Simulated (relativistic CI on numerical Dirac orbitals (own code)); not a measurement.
# Electric-dipole lines of Mc LXXIX

Calculated at this level of theory: Dirac-Coulomb-Breit CI, KLI orbitals optimised for each configuration, QED by a radiative potential, unscaled Slater integrals (own radial code, finite nucleus).

Configuration list (outside the closed core [Ar] 3d10): 4s2 4p6 4d, 4s2 4p6 4f, 4s2 4p5 4d2, 4s2 4p5 4d 4f, 4s 4p6 4d2, 4s 4p6 4d 4f, 4s2 4p6 5s, 4s2 4p6 5p, 4p6 4d3, 4p5 4d4, 4p5 4d3 4f, 4s 4p6 4f2, 4s 4p5 4f3, 4p6 4f3. Double excitations out of closed p, d and f shells are left out; levels of such configurations are missing from the list, as are those of other unlisted configurations, and high levels can miss mixing partners.

```csv
λ vac (nm),Lower,Upper,A (s⁻¹),log gf,S velocity/length
0.85589,4s2 4p6 4d 2D_3/2 [1],4s2 4p5 4d2 2D°_3/2 [110],9.74e+13,0.63,0.91
0.85812,4s2 4p6 4f 2F°_7/2 [24],4s2 4p5 4d 4f 2D_5/2 [157],6.21e+13,0.61,0.87
0.85880,4s2 4p6 4d 2D_5/2 [2],4s2 4p5 4d2 2P°_3/2 [118],6.30e+13,0.44,0.94
0.86045,4s2 4p6 4d 2D_3/2 [1],4s2 4p5 4d2 2P°_1/2 [109],4.66e+13,0.02,0.95
0.86057,4s2 4p6 4d 2D_5/2 [2],4s2 4p5 4d2 2F°_7/2 [117],6.31e+13,0.75,0.92
0.86131,4s2 4p6 4f 2F°_7/2 [24],4s2 4p5 4d 4f 2G_9/2 [156],5.67e+13,0.80,0.93
0.86292,4s2 4p6 4d 2D_5/2 [2],4s2 4p5 4d2 2D°_5/2 [116],6.37e+13,0.63,0.90
0.86343,4s2 4p6 4f 2F°_7/2 [24],4s2 4p5 4d 4f 2F_7/2 [154],5.43e+13,0.69,0.90
0.88184,4s2 4p6 4d 2D_3/2 [1],4s2 4p5 4d2 4G°_5/2 [108],1.61e+13,0.05,0.92
0.88330,4s2 4p6 4f 2F°_5/2 [23],4s2 4p5 4d 4f 2G_7/2 [141],3.66e+13,0.53,0.93
0.92201,4s2 4p5 4d 4f 2I_11/2 [35],4s 4p6 4d 4f 4H°_9/2 [174],4.35e+13,0.74,0.96
0.92219,4s2 4p5 4d 4f 4I_13/2 [52],4s 4p6 4d 4f 4H°_11/2 [193],4.28e+13,0.82,0.95
0.92229,4s2 4p5 4d2 4F°_5/2 [5],4s 4p6 4d2 4F_5/2 [120],2.04e+13,0.19,0.94
0.92246,4s2 4p5 4d2 2H°_11/2 [13],4s 4p6 4d2 2G_9/2 [132],4.19e+13,0.73,1.01
0.92312,4s2 4p5 4d2 2G°_7/2 [6],4s 4p6 4d2 4F_5/2 [120],4.78e+13,0.56,0.99
0.92373,4s2 4p5 4d2 4D°_3/2 [3],4s 4p6 4d2 4F_3/2 [119],2.88e+13,0.17,0.94
0.92395,4s2 4p5 4d 4f 2H_9/2 [44],4s 4p6 4d 4f 4G°_7/2 [184],4.49e+13,0.66,0.96
0.92526,4s2 4p5 4d 4f 2H_11/2 [50],4s 4p6 4d 4f 4G°_9/2 [189],3.99e+13,0.71,0.95
0.92587,4s2 4p5 4d2 4G°_9/2 [9],4s 4p6 4d2 4F_7/2 [129],4.16e+13,0.63,1.00
0.92598,4s2 4p5 4d2 2P°_3/2 [7],4s 4p6 4d2 4P_1/2 [121],6.88e+13,0.25,0.97
0.92610,4s2 4p5 4d2 4F°_7/2 [10],4s 4p6 4d2 4F_5/2 [130],3.15e+13,0.39,0.99
0.92617,4s2 4p5 4d2 4G°_11/2 [25],4s 4p6 4d2 4F_9/2 [147],4.12e+13,0.72,1.01
0.92734,4s2 4p5 4d2 4D°_1/2 [4],4s 4p6 4d2 4F_3/2 [119],1.95e+13,0.00,0.92
0.92810,4s2 4p5 4d2 2F°_7/2 [28],4s 4p6 4d2 2D_5/2 [151],4.45e+13,0.54,1.00
0.92885,4s2 4p5 4d2 4F°_5/2 [5],4s 4p6 4d2 4F_3/2 [119],2.54e+13,0.12,0.97
0.93290,4s2 4p5 4d2 2G°_9/2 [19],4s 4p6 4d2 2G_9/2 [132],2.08e+13,0.43,0.97
2.1182,4s2 4p6 4d 2D_3/2 [1],4s2 4p6 4f 2F°_5/2 [23],9.93e+12,0.60,0.88
2.1759,4s2 4p5 4d2 4D°_3/2 [3],4s2 4p5 4d 4f 4G_5/2 [43],2.71e+12,0.06,0.90
2.1761,4s2 4p5 4d2 4F°_5/2 [5],4s2 4p5 4d 4f 4G_7/2 [45],3.36e+12,0.28,0.94
2.1904,4s2 4p5 4d2 2G°_7/2 [6],4s2 4p5 4d 4f 2H_9/2 [44],4.22e+12,0.48,0.99
2.2098,4s2 4p5 4d2 2G°_9/2 [19],4s2 4p5 4d 4f 2H_11/2 [80],3.22e+12,0.45,0.92
2.2183,4s2 4p5 4d2 2H°_11/2 [13],4s2 4p5 4d 4f 2I_13/2 [73],3.31e+12,0.53,0.96
2.2190,4s2 4p5 4d2 4G°_9/2 [9],4s2 4p5 4d 4f 4H_11/2 [68],2.15e+12,0.28,0.98
2.2227,4s2 4p6 4f 2F°_7/2 [24],4s2 4p5 4d 4f 2D_5/2 [107],6.90e+12,0.49,0.69
2.2300,4s2 4p6 4d 2D_5/2 [2],4s2 4p5 4d2 2D°_5/2 [33],8.70e+12,0.59,0.78
2.2310,4s2 4p6 4d 2D_3/2 [1],4s2 4p5 4d2 2P°_1/2 [22],7.26e+12,0.03,0.84
2.2333,4s2 4p6 4f 2F°_7/2 [24],4s2 4p5 4d 4f 2F_7/2 [106],6.34e+12,0.58,0.78
2.2456,4s2 4p6 4d 2D_5/2 [2],4s2 4p5 4d2 2P°_3/2 [32],6.47e+12,0.29,0.86
2.2552,4s2 4p6 4f 2F°_7/2 [24],4s2 4p5 4d 4f 2G_9/2 [105],4.50e+12,0.54,0.80
2.2654,4s2 4p6 4d 2D_3/2 [1],4s2 4p5 4d2 2D°_3/2 [21],6.47e+12,0.30,0.78
2.3179,4s2 4p6 4d 2D_5/2 [2],4s2 4p5 4d2 2F°_7/2 [31],3.72e+12,0.38,0.82
2.3580,4s2 4p6 4f 2F°_5/2 [23],4s2 4p5 4d 4f 2G_7/2 [85],8.33e+12,0.74,0.90
2.7788,4s2 4p5 4d2 4F°_9/2 [27],4s2 4p5 4d 4f 4G_11/2 [99],2.37e+12,0.52,0.91
2.7865,4s2 4p5 4d2 4G°_11/2 [25],4s2 4p5 4d 4f 4H_13/2 [94],2.30e+12,0.57,0.98
2.8716,4s2 4p5 4d2 4G°_9/2 [9],4s2 4p5 4d 4f 2H_11/2 [50],1.02e+12,0.18,1.01
```

Terms are leading LS components. Brackets give the number of a level in order of energy, since labels repeat. The list gives strong lines, with weight on those to low levels, among the lowest 200 of 2140 levels, so that lines to higher ones, which can be the strongest, are missing. Levels whose partners in the same complex of configurations lie outside the list can be far off, and so can their lines. Rates are taken at the computed energies, electric ones in the length gauge. A velocity-to-length ratio far from 1 marks an uncertain rate.

At this charge energies of transitions that change n are usually good to better than 1 %, and those within a shell (Δn = 0) to a few per cent.

LS names give the leading component of a level, which can be under half, so a name can repeat, a term be missing and a line seem to break the LS rules.

Timing: the run behind this took 2.2 s on one thread of AMD EPYC 7R43 (Zen 3). The host was shared with other jobs.
